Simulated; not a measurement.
Reactions of `SC[SiH2]S`.

Computed with an electronic-structure code on PBE0-D4/def2-TZVP structures; ΔE is electronic, products minus reactants. CCSD(T)/CBS is the MP2 limit (def2-TZVPP, def2-QZVPP) plus CCSD(T) − MP2 in def2-TZVPP, frozen cores. This one scheme is used for every species. Functionals use def2-TZVPP. B3LYP here is the variant with VWN-RPA as its local correlation; programs differ in this. Triplets are unrestricted, without spin–orbit coupling. For Se outer-core shells are correlated without core-valence functions, which leaves a few kJ/mol of doubt a bond. Scalar relativity is left out up to krypton. Each species was taken in one conformer, which may not be the lowest. Close contacts that the SMILES don't draw, and that count in the energies: S···Al 2.56 Å in `[CH3][AlH][O]CS`.

| reaction | CCSD/CBS(def2) (kJ/mol) | B3LYP-D4 (kJ/mol) | HF/CBS(def2) (kJ/mol) |
| --- | --- | --- | --- |
| `SC[SiH2]S` + H₂Se → `SC[SiH2][SeH]` + H₂S | 0 | 3 | 0 |
| `SC[SiH2]S` + H₂Se → `S[SiH2]C[SeH]` + H₂S | -5 | -2 | -7 |
| `SC[SiH2]S` → `[CH2]` (triplet) + `S[SiH2]S` | 354 | 360 | 211 |
| `SC[SiH2]S` + CH₃OH → `CO[SiH2]CS` + H₂S | -36 | -37 | -51 |
| `SC[SiH2]S` + H₂S → `S[SiH2]S` + CH₃SH | -56 | -56 | -67 |
| `SC[SiH2]S` + `N[SiH3]` → `[SiH3]N[SiH2]S` + CH₃SH | -68 | -67 | -83 |
| `SC[SiH2]S` + ethane → `CC[SiH2]CS` + H₂S | 70 | 71 | 75 |
| `SC[SiH2]S` + NH₃ → `NC[SiH2]S` + H₂S | 40 | 39 | 26 |
| `SC[SiH2]S` + `[CH3][AlH][OH]` → `[CH3][AlH][O]CS` + `[SiH3]S` | 77 | 67 | 67 |
| `SC[SiH2]S` → CH₃SH + `[SiH]S` | 164 | 155 | 145 |

**Question.** Give the CCSD(T)/CBS values in the same order. (An estimate is asked.)

**Answer.** Computed: 1, -5, 367, -33, -55, -66, 70, 43, 74, 166 kJ/mol.

Largest T1 diagnostic: 0.016, for `[SiH]S`.

Wall times of runs on species here (3 to 15 atoms): PBE0-D4/def2-TZVPP single point (20 runs), 0.25 to 7.5 s each on 2 to 4 threads, plus one NVIDIA H100 GPU for one of the runs; PBE0-D4/def2-TZVP vibrational analysis (16 runs), 1.9 s to 3.5 min each on 2 to 4 threads. They ran on various AMD EPYC, Arm Neoverse and Intel Xeon processors (where recorded). Some hosts and some GPUs were shared, and the program was a development build.
